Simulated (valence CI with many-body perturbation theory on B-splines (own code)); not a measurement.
**Energy levels of Bk⁵⁸⁺**

Calculated by relativistic CI+MBPT: three valence electrons over a frozen Dirac-Fock core [Kr], radial functions for each j: 7 s, 7 p, 8 d, 6 f, 4 g, 1 h, with the one-electron correlation potential Σ1, the two-electron term Σ2, the three-electron term Σ3, Breit, model QED; selected CI, second order for the rest, scaled by the run's own slope (own B-spline code, finite nucleus).

No measured spectrum was set against this ion. As an estimate, large intervals hold to a few tenths of a per cent, small ones and those within an open d or f shell to about a per cent. Excitations out of the core, of the other parity, are not computed and may begin above about 199 eV (a cautious bound); beyond it only levels of the ground parity were kept, without lifetimes.

Levels 1 to 19 of 19, with energies above the lowest level, (4d3/2^3) J=3/2. "Leading %" is the weight of the configuration and term that name the level; weights of strongly mixed levels are sums over their largest components and can fall short. In the jj column 3d3/2^4 stands for four electrons in 3d with j = 3/2. Lifetimes count E1, E2, E3, M1 and M2 decay at the calculated energies, and are blank where another channel may lead or the interval is too uncertain; long ones can be off by a factor of two.

```
No.  Configuration  Term     J  E (cm⁻¹)  Leading %  Lifetime             Leading jj      g
  1            4d3    2D   3/2         0         42                  4d3/2^3 (100 %)  0.754
  2            4d3    4F   5/2    583540         79    233 ns  4d3/2^2 4d5/2 (100 %)  1.060
  3            4d3    4P   3/2    608460         38    300 ns  4d3/2^2 4d5/2 (100 %)  1.153
  4            4d3    2H   9/2    631910         50            4d3/2^2 4d5/2 (100 %)  1.023
  5            4d3    2G   7/2    633990         51    173 μs   4d3/2^2 4d5/2 (99 %)  1.030
  6            4d3    4P   1/2    634680         56    806 ns  4d3/2^2 4d5/2 (100 %)  1.775
  7            4d3    2D   5/2    745870         51   3.46 μs   4d3/2^2 4d5/2 (99 %)  1.202
  8            4d3    4F   7/2   1207200         72    138 ns  4d3/2 4d5/2^2 (100 %)  1.138
  9            4d3    4F   9/2   1232600         48    234 ns   4d3/2 4d5/2^2 (99 %)  1.128
 10            4d3    4P   3/2   1251600         40    127 ns  4d3/2 4d5/2^2 (100 %)  1.094
 11            4d3    2P   1/2   1266100         56    187 ns  4d3/2 4d5/2^2 (100 %)  1.545
 12            4d3    4P   5/2   1267000         48    218 ns   4d3/2 4d5/2^2 (99 %)  1.333
 13            4d3    2H  11/2   1276200        100    617 ns  4d3/2 4d5/2^2 (100 %)  1.082
 14            4d3    2F   7/2   1314200         74    486 ns  4d3/2 4d5/2^2 (100 %)  1.075
 15            4d3    2F   5/2   1315800         45    376 ns   4d3/2 4d5/2^2 (99 %)  1.071
 16            4d3    2D   3/2   1409600         85    289 ns   4d3/2 4d5/2^2 (99 %)  0.849
 17            4d3    2G   9/2   1856400         47                  4d5/2^3 (100 %)  1.175
 18            4d3    2P   3/2   1915400         46                   4d5/2^3 (99 %)  1.170
 19            4d3    2D   5/2   1961400         57                   4d5/2^3 (99 %)  1.176
```

The ionisation energy to 4d2 3F_2 of the next ion comes out as 3711.5 eV (NIST: 3709 ± 6 eV (theoretical)). All 19 levels together are meant to be complete up to 1605300 cm⁻¹.

The calculation behind this took 37 s on one thread of Intel Xeon at 2.3 GHz. The host was shared, so the time is rough.
